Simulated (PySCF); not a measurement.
The PySCF input:
```python
from pyscf import gto, scf, dft

mol = gto.Mole()
mol.atom = '''
    B     0.000000    0.000000    0.000000
'''
mol.basis = '6-311g**'
mol.charge = 0
mol.spin = 1
mol.verbose = 4
mol.build()

mf = dft.UKS(mol)
mf.xc = 'r2scan'
mf.kernel()
```

Task: What <S^2> does R2SCAN/6-311G** run with PySCF give?

Result: 0.755

Task: What is the computed number of basis functions (R2SCAN/6-311G**)?

Result: 18

These values belong to the state on which the SCF converged, which isn't shown to be the lowest.
